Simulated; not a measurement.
Consider the redistribution: `O[SiH2][CH2][ZnH]` + `BC[SiH2]CF` → `O[SiH2][SiH2]CF` + `BC[CH2][ZnH]`.

Computed with an electronic-structure code on PBE0-D4/def2-TZVP structures; ΔE is electronic, products minus reactants. CCSD(T)/CBS is the MP2 limit (def2-TZVPP, def2-QZVPP) plus CCSD(T) − MP2 in def2-TZVPP, frozen cores. DFT in def2-TZVPP. B3LYP here is the variant with VWN-RPA as its local correlation; programs differ in this. Scalar relativity is left out up to krypton. Each species was taken in one conformer, which may not be the lowest.

```tsv
level	ΔE (kJ/mol)	difference from CCSD(T)/CBS
PBE-D4	104.6	-16.8
r2SCAN-D4	120.7	-0.7
PBE0-D4	111.4	-10.0
B3LYP-D4	112.9	-8.5
ωB97X-V	115.8	-5.6
ωB97M-V	126.8	5.4
B2PLYP	118.5	-2.9
PBE	103.0	-18.4
r2SCAN	120.5	-0.9
PBE0	110.3	-11.1
B3LYP	110.4	-11.0
HF/def2-TZVPP	120.7	-0.7
MP2/def2-TZVPP	129.9	8.5
SCS-MP2/def2-TZVPP	124.4	3.0
CCSD/def2-TZVPP	120.1	-1.3
CCSD(T)/def2-TZVPP	120.5	-0.9
HF/def2-QZVPP	121.0	-0.4
MP2/def2-QZVPP	130.4	9.0
SCS-MP2/def2-QZVPP	124.8	3.4
HF/CBS(def2)	121.0	-0.4
MP2/CBS(def2)	130.7	9.3
CCSD/CBS(def2)	120.9	-0.5
CCSD(T)/CBS	121.4	0
```

Largest T1 diagnostic among the species: 0.014.

From PBE to PBE0 (25 % exact exchange), in def2-TZVPP and without D4, ΔE moves by +7.2 kJ/mol.

Wall times of runs on species here (10 to 13 atoms): PBE-D4/def2-TZVPP single point (4 runs), 2.2 to 3.5 s each; CCSD(T)/def2-TZVPP single point (2 runs), 3.5 to 4.4 min each. They ran on 4 threads of various AMD EPYC and Arm Neoverse processors. The hosts were shared, so the times are rough. The program was a development build.
